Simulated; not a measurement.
Reactions of C2H7BrGaN, SMILES `C[N](C)[GaH][Br]`.

Isolated molecules relaxed with PBE0-D4/def2-TZVP; ΔE leaves out vibrations. CBS: MP2 limit from def2 TZ/QZ plus the TZ coupled-cluster correction, frozen cores. This one scheme is used for every species. DFT in def2-TZVPP. def2 core potentials past Kr. For Br, Ga, Ge, Zr outer-core shells are correlated without core-valence functions, which leaves a few kJ/mol of doubt a bond. Scalar relativity is left out up to krypton. One conformer a species, not always the lowest.

```csv
reaction,PBE0-D4 (kJ/mol),CCSD(T)/CBS(def2) (kJ/mol)
`C[N](C)[GaH][Br]` + `CC[SiH2]F` → `C[N](C)[Ga]([F])[Br]` + `CC[SiH3]`,59,64
`C[N](C)[GaH][Br]` + `[F][Zr]([SH])([Cl])[Cl]` → `[Cl][GaH][Br]` + `C[N](C)[Zr]([F])([SH])[Cl]`,-1,4
`C[N](C)[GaH][Br]` + `N#CC(F)Br` → `C[N](C)[Ga]([Br])[Br]` + `N#CCF`,-194,-197
`C[N](C)[GaH][Br]` + `[Cl][GeH]` → `C[N](C)[GaH2]` + `[Cl][Ge][Br]`,-15,-9
`C[N](C)[GaH][Br]` + `[OH][Ga]([OH])[SH]` → `[OH][GaH][Br]` + `C[N](C)[Ga]([OH])[SH]`,8,9
`C[N](C)[GaH][Br]` + `FB(F)O[SiH3]` → `[SiH3][O][GaH][Br]` + `CN(C)B(F)F`,-21,-16
`C[N](C)[GaH][Br]` + `[Cl][Zn][Br]` → `[Br][GaH][Br]` + `C[N](C)[Zn][Cl]`,61,73
`C[N](C)[GaH][Br]` + silanol → `[SiH3][O][GaH][Br]` + dimethylamine,-26,-23
```

Largest T1 diagnostic: 0.017, for `[F][Zr]([SH])([Cl])[Cl]`.

Wall-clock times of runs on species here: PBE0-D4/def2-TZVP vibrational analysis (21 runs), 4.3 s to 3.2 min each. They ran on 2 to 8 threads of various AMD EPYC and Arm Neoverse processors (where recorded), plus one NVIDIA H100 GPU for 4 of the runs. Some shared hosts and GPUs; development build.
